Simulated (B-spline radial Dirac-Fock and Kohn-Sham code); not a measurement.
Cross section and asymmetry of the 4f7/2 subshell of At⁴⁺

System: the At⁴⁺ ion, configuration [Xe] 4f14 5d10 6s2 6p1. The computed 4f7/2 threshold is 251.8 eV; without correlation, outer thresholds are uncertain by 1 to 2 eV. With an open shell the threshold is an average over the terms of the final ion.

The run's input, task.json:

```json
{"items": [{
  "Z": 85,
  "q": 4,
  "cfg": [[1, 0, 2], [2, 0, 2], [2, 1, 6], [3, 0, 2], [3, 1, 6], [3, 2, 10], [4, 0, 2], [4, 1, 6], [4, 2, 10], [4, 3, 14], [5, 0, 2], [5, 1, 6], [5, 2, 10], [6, 0, 2], [6, 1, 1]],
  "A": 210,
  "rrms": 5.5391,
  "do": ["binding", "quiet", "photo", "scan"],
  "hv": [33.2, 44.5, 47.8, 50.1, 50.3, 74.5, 115.0, 157.0, 192.0, 251.0, 419.0, 558.0, 3090.0, 5190.0, 7180.0, 11600.0, 16300.0, 23300.0, 28100.0, 28600.0, 38100.0, 46700.0, 127000.0, 154000.0]
}]}
```

Launch: `python xray_run.py task.json out`

Level of theory: the independent-particle Dirac-Slater model, thresholds from Dirac-Fock; an atomic code on a B-spline grid. Interchannel coupling and autoionising resonances are not included, so magnitudes near threshold are approximate.

```tsv
kinetic energy (eV)	σ (Mb)	β
1.5	0.280	1.37
1.9	0.285	1.44
2.3	0.291	1.52
2.9	0.298	1.60
3.7	0.308	1.68
4.6	0.321	1.76
5.7	0.338	1.83
7.2	0.360	1.89
9.0	0.390	1.92
11.2	0.429	1.92
14.0	0.483	1.88
17.5	0.555	1.78
21.9	0.652	1.64
27.4	0.778	1.45
34.2	0.940	1.23
42.8	1.14	1.00
53.5	1.39	0.78
66.9	1.68	0.59
83.7	2.01	0.45
104.7	2.33	0.35
130.9	2.55	0.31
163.6	2.63	0.31
204.6	2.56	0.35
255.8	2.36	0.42
319.9	2.03	0.50
400.0	1.64	0.60
```

The cross section shows no minimum in this range. Its largest value, 2.63 Mb, lies 164 eV above threshold, delayed by the centrifugal barrier of the l+1 channel. β ranges from 0.31 (at 130.9 eV) to 1.92.

Run: 7.8 s of CPU time on 1 thread of Neoverse-V1 (shared host), peak memory 0.46 GiB.
